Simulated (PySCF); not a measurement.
# Core-level binding energies of `CC(C)(C)[AsH][SiH3]`

Compound: C₄H₁₃AsSi.
Atom-mapped SMILES: `[CH3:1][C:2]([CH3:3])([CH3:4])[AsH:5][SiH3:6]`

Geometry (PBE0-D3(BJ)/def2-SVP, Å), atoms numbered from 1 in this order:
```xyz
19
C4H13AsSi angstrom
C     -0.5114    1.2099   -0.7789
C     -0.8625   -0.1543   -0.1994
C     -2.1825   -0.6496   -0.7878
C     -0.9605   -0.0811    1.3230
As     0.4979   -1.5866   -0.6238
Si     2.5204   -0.4231   -0.2287
H     -1.3240    1.9278   -0.5667
H      0.4098    1.6231   -0.3405
H     -0.3769    1.1693   -1.8707
H     -2.1400   -0.7125   -1.8865
H     -2.9963    0.0493   -0.5258
H     -2.4570   -1.6430   -0.3999
H     -1.7510    0.6315    1.6154
H     -1.2164   -1.0584    1.7618
H     -0.0183    0.2606    1.7796
H      0.5636   -1.3157   -2.1265
H      2.6940    0.8375   -1.0147
H      3.6425   -1.3497   -0.5731
H      2.6161   -0.0883    1.2266
```

Method used: delta-SCF UKS SCAN, pcX-2 on the ionised atom, pcseg-1 elsewhere, spin-free X2C in PySCF 2.14.0. Vertical ΔSCF values, vacuum level as zero.

Give the core binding energies atom by atom.

```
 atom(s)                  environment     level  binding energy (eV)  2p1/2 (eV)  above the level's lowest (eV)  count
C1/C3/C4                methyl carbon      C 1s               290.44           –                           0.00      3
      C2  sp3 carbon without hydrogen      C 1s               290.49           –                          +0.05      1
     Si6                 SiH3 silicon  Si 2p3/2               106.38      107.01                           0.00      1
     Si6                 SiH3 silicon     Si 1s              1846.12           –                           0.00      1
```

The 2 C 1s values lie within 0.05 eV of each other; Gaussian lines of 0.5 eV full width would blend them into one maximum.

Give the binding energy of C 1s of C2 in hartree and in kJ/mol.

290.49 eV = 10.6753 Eh = 28028 kJ/mol.

Which photon wavelength matches the C 1s of C2 threshold?

λ = hc/E = 12398.42 eV Å / 290.49 eV = 42.681 Å.

Topologically equivalent atoms share the value of their first member; where this conformer doesn't relate them by symmetry, their own values could differ. Spin–orbit coupling isn't in the SCF: each 2p doublet comes from a relaxed spin-free hole plus a matrix of the shell (mean-field spin–orbit coupling and the ground-state 2p splitting), with 2p3/2 averaged over its two sublevels. 2p1/2 minus 2p3/2 (ligand field included): Si 0.62 eV. No level of arsenic is listed. Geometry: PBE0-D3(BJ)/def2-SVP; no solvent, vibrations or thermal averaging.

The PySCF run behind this (19 atoms in its input) took 49 s (wall time) on one thread of Arm Neoverse V2, with a peak memory of 0.77 GiB. The host was shared, so the time is rough.
